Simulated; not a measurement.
All-electron atom: Po V in [Hg] (the NIST ground configuration).

All-electron calculation, scalar-relativistic Kohn-Sham, PBEsol, spin-polarised, spherical densities, finite nucleus; Fermi nuclear charge, rms radius 5.5628 fm. Program: a radial shooting solver on a logarithmic mesh with Libxc functionals.

Energy parts (eV):
part                       energy
total                  -603452.10
kinetic                 686330.45
electron-nucleus      -1506633.31
Hartree                 227618.78
exchange-correlation    -10768.02

Orbitals (lengths in bohr, moments of r in powers of bohr; <r^-3> diverges for s and p1/2):
| orbital | occ. | eigenvalue (eV) | <r^-3> | <1/r> |
|---|---|---|---|---|
| 1s | 2 | -93220.56 | - | 105.1 |
| 2s | 2 | -16860.49 | - | 24.72 |
| 2p | 6 | -14396.52 | 32550 | 21.54 |
| 3s | 2 | -4123.134 | - | 9.158 |
| 3p | 6 | -3421.280 | 7621 | 8.239 |
| 3d | 10 | -2725.188 | 911.1 | 7.718 |
| 4s | 2 | -989.9500 | - | 3.958 |
| 4p | 6 | -759.8925 | 1901 | 3.545 |
| 4d | 10 | -499.7964 | 202.4 | 3.193 |
| 4f | 14 | -214.2060 | 42.14 | 2.815 |
| 5s | 2 | -212.5336 | - | 1.695 |
| 5p | 6 | -146.8609 | 377.0 | 1.457 |
| 5d | 10 | -73.5123 | 28.21 | 1.131 |
| 6s | 2 | -53.9228 | - | 0.6865 |

The highest occupied level is 6s at -53.923 eV. Summed over all electrons, <r^2> = 37.34 bohr^2, which gives a Langevin (diamagnetic) susceptibility term of -29.6 x 10^-6 cm^3/mol. For comparison, the ionisation energy in NIST's Atomic Spectra Database is 57 eV (theoretical). In exact Kohn-Sham theory the highest level is minus the ionisation energy, but local and semilocal functionals leave it too shallow, through self-interaction and a potential that decays too fast; potentials with the right tail come closer. The electron density at the nucleus is 3.483e+06 e/bohr^3 (large components only). The density falls to 0.001 e/bohr^3 at r = 3.27 bohr.

Beside tabulated values, note that scalar-relativistic runs lack spin-orbit coupling.

Timing: the calculation behind this needed 0.31 s on one thread (processor not recorded).
